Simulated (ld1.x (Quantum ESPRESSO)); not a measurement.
Pseudopotential generation for titanium (Ti): TM, revPBE, scalar-relativistic.

ld1.x (Quantum ESPRESSO) 7.5 was run on this input:

```
&input
   title='Ti', zed=22., rel=1, dft='REVPBE', iswitch=3,
   config='[Ar] 3d2 4s1 4p1',
   nld=3, rlderiv=1.80, eminld=-7.0, emaxld=5.0, deld=0.02
 /
 &inputp
   pseudotype=2, tm=.true., lloc=2,
   nlcc=.false.,
   file_pseudopw='Ti.UPF', file_wfcaegen='ae.wfc', file_wfcncgen='nc.wfc', file_beta='beta', file_chi='chi'
 /
3
3S  1  0   2.00   0.00  1.65  1.65  0.0
3P  2  1   6.00   0.00  1.40  1.40  0.0
3D  3  2   2.00   0.00  1.15  1.15  0.0
 &test
   configts(1)='3s2 3p6 3d2 4s1 4p1'
 /
```

Command:

```bash
ld1.x < Ti.in > Ti.out
```

Resulting log (shortened: banner, matrices, multipoles, cross overlaps and the repeated all-electron block are left out):

```
[... start of the log left out ...]
     s(2S/2S) =  1.000000  <r> =   0.3248  <r2> =    0.1247  r(max) =   0.2682
     s(2P/2P) =  1.000000  <r> =   0.2898  <r2> =    0.1036  r(max) =   0.2196
     s(3S/3S) =  1.000000  <r> =   1.0068  <r2> =    1.1688  r(max) =   0.8685
     s(3P/3P) =  1.000000  <r> =   1.0850  <r2> =    1.3866  r(max) =   0.9016
     s(3D/3D) =  1.000000  <r> =   1.5707  <r2> =    3.3261  r(max) =   0.9841
     s(4S/4S) =  1.000000  <r> =   3.4594  <r2> =   13.7621  r(max) =   2.9196
     s(4P/4P) =  1.000000  <r> =   4.6576  <r2> =   25.4477  r(max) =   3.7489

     ------------------------ End of All-electron run ------------------------

     --------------------- Generating NC pseudopotential ---------------------

      Generating local pot.: lloc=2, matching radius rcloc =   1.1500

      Wfc   3S  rcut= 1.664  Using Troullier-Martins method

      Wfc   3P  rcut= 1.396  Using Troullier-Martins method

     ------------------- End of pseudopotential generation -------------------

     Computing logarithmic derivative in   1.80440

       Warning: n=1, l=0 expected 0 nodes, found 1
       Setting wfc to zero for this iteration
       (This warning will only be printed once per wavefunction)

       Warning: n=2, l=0 expected 1 nodes, found 2
       Setting wfc to zero for this iteration
       (This warning will only be printed once per wavefunction)

 %%%%%%%%%%%%%%%%%%%%%%%%%%%%%%%%%%%%%%%%%%%%%%%%%%%%%%%%%%%%%%%%%%%%%%%%%%%%%%
     Error in routine run_pseudo (1):
     Errors in PS-KS equation
 %%%%%%%%%%%%%%%%%%%%%%%%%%%%%%%%%%%%%%%%%%%%%%%%%%%%%%%%%%%%%%%%%%%%%%%%%%%%%%

     stopping ...
```

The run stopped because the pseudo-atom solver did not find the valence states with the expected number of nodes, which is the usual sign of a ghost state.

The run took about 0.51 s on one core of a shared server CPU.
